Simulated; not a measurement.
Reaction (substitution at a C–Al bond): `O[CH2][AlH][Cl]` + `NCS` → `NCSCO` + `[AlH2][Cl]`

Program: an electronic-structure code. Geometries: PBE0-D4/def2-TZVP. ΔE: electronic, gas phase. CBS: MP2 limit from def2 TZ/QZ plus the TZ coupled-cluster correction, frozen cores. This one scheme is used for every species. DFT in def2-TZVPP. One conformer a species, not always the lowest.

`O[CH2][AlH][Cl]`:

Cartesian coordinates in Å:
```
O 1.525 0.626 0.379
C 0.216 0.272 0.800
Al -0.914 -0.560 -0.571
Cl -0.052 -0.496 -2.494
H 1.562 0.630 -0.581
H -0.304 1.155 1.209
H 0.306 -0.416 1.652
H -2.340 -1.210 -0.394
```

`NCS`:

Cartesian coordinates in Å:
```
N 0.076 -1.023 -0.493
C -0.449 0.138 0.188
S 0.648 0.734 1.500
H -0.596 -1.371 -1.167
H 0.928 -0.797 -0.991
H -1.369 -0.146 0.703
H -0.686 0.995 -0.453
H 1.448 1.471 0.713
```

`NCSCO`:

Cartesian coordinates in Å:
```
N 0.108 -0.640 -2.267
C 0.393 -0.029 -1.006
S -0.264 -0.975 0.431
C 0.059 0.213 1.748
O -0.716 1.379 1.681
H 0.511 -1.565 -2.334
H -0.888 -0.720 -2.423
H 1.474 0.062 -0.879
H -0.044 0.968 -0.965
H -0.095 -0.340 2.681
H 1.102 0.533 1.706
H -1.639 1.114 1.627
```

`[AlH2][Cl]`:

Z-matrix (Å, degrees):
```
Al
Cl 1 2.097
H 1 1.575 2 117.5
H 1 1.575 2 117.5 3 -180.0
```

Problem. Is it downhill or uphill in electronic energy at CCSD(T)/CBS, and by how much? (Best estimate.)

Solution. The program gave: Downhill: ΔE = -3.4 kJ/mol.

Problem. What do these levels give: PBE-D4, PBE0-D4, ωB97X-V, PBE, HF/def2-TZVPP, MP2/def2-TZVPP, SCS-MP2/def2-TZVPP, CCSD/def2-TZVPP, SCS-MP2/def2-QZVPP, HF/CBS(def2), MP2/CBS(def2), CCSD/CBS(def2)? (Estimate.)

Solution. Computed: PBE-D4 -4.9, PBE0-D4 -4.5, ωB97X-V -5.5, PBE -3.5, HF/def2-TZVPP -8.8, MP2/def2-TZVPP -6.5, SCS-MP2/def2-TZVPP -6.9, CCSD/def2-TZVPP -2.7, SCS-MP2/def2-QZVPP -6.1, HF/CBS(def2) -8.0, MP2/CBS(def2) -5.5, CCSD/CBS(def2) -1.8 kJ/mol.

Largest T1 diagnostic among the species: 0.011.

Wall-clock times of runs on species here (4 to 12 atoms): PBE-D4/def2-TZVPP single point (4 runs), 0.5 to 2.7 s each; PBE0-D4/def2-TZVPP single point (4 runs), 0.5 to 3.2 s each; wB97X-V/def2-TZVPP single point (4 runs), 1.4 to 8 s each; MP2/def2-QZVPP single point (3 runs), 11 to 25 s each; CCSD(T)/def2-TZVPP single point (4 runs), 0.85 s to 3.8 min each; PBE0-D4/def2-TZVP vibrational analysis (3 runs), 2.9 to 94 s each. They ran on 2 to 4 threads of various Arm Neoverse and Intel Xeon processors. The hosts were shared with other jobs. The program was a development build.
